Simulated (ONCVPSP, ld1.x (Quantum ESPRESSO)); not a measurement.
# Hardness and transferability of assorted potentials

Generated with ld1.x 7.5 (TM, RRKJ, ultrasoft, PAW), atompaw 4.2 or ONCVPSP 4.0.1. The cutoff is in Ry: for ld1.x and atompaw files where the sum of valence levels is converged to 10 mRy in a Bessel basis, for ONCV files where the hardest occupied wave has 1 mHa per electron of residual kinetic energy. The error is the largest all-electron minus pseudo excitation energy over each file’s own test configurations (ionisations up to +4, promotions, holes and added fractions of an electron), all of which were solved. The labels leave out finer settings (local radius, basis sizes, second energies), which also bear on the numbers. Spin-polarised tests are not counted. The rows are a selection from randomly drawn settings: files with unsolved tests, undetermined cutoffs or missed reference levels are left out.

A true bound ghost makes a file unfit for plane-wave use even where its test errors are small: the radial tests pick states by their node count and pass the ghost by.

| element | potential | cutoff (Ry) | largest error (meV) | bound ghosts |
| --- | --- | --- | --- | --- |
| Al | TM, LDA (PZ), scalar-relativistic, rc 2.00/1.80/2.05 (spd), local smoothed, core correction yes, reference 3s2 3p1 | 10 | +25 | none |
| Cd | TM semilocal, PBE, scalar-relativistic, rc 2.15/1.20/1.40 (spd), local d, core correction yes, reference 4p6 4d10 5s2 5p0 | 100 | -100 | none |
| Sb | ONCV, PBE, scalar-relativistic, rc 1.35/1.65/0.95/1.45 (spdf), local smoothed, core correction no, reference 4s2 4p6 4d10 5s2 5p2.75, qcut 11.1/7.1/10/7.3, projectors 2/2/2/1 | 98 | -5.5 | none |
| Sm | PAW, PBEsol, non-relativistic, rc 2.35/2.40/3.85/4.45 (spdf), local smoothed, core correction yes, reference 5s2 5p6 5d0 6s2 6p0 | 15 | -35 | none |
| Tl | ONCV, LDA (Perdew-Wang 92), fully relativistic, rc 1.65/2.20 (sp), local smoothed, core correction yes, reference 6s2 6p1, qcut 4/3.2, projectors 2/2 | 62 | -239 | s, p3/2 |

Problem. Fill in the row for Mn: TM, revPBE, scalar-relativistic, rc 1.75/2.40/1.10 (spd), local smoothed, core correction yes, reference 3d5 4s1 4p1.

Solution. cutoff 160 Ry, largest error -202 meV, bound ghosts: s.

Problem. Fill in the row for Po: TM, LDA (PZ), fully relativistic, rc 1.55/1.65/1.90 (spd), local smoothed, core correction yes, reference 5d10 6s2 6p3.

Solution. cutoff 90 Ry, largest error -162 meV, bound ghosts: s, p3/2, p1/2.

Run times: 7 timed runs behind this needed 2 to 10 s of wall time each (median 3.6 s), on one thread (processor not recorded).
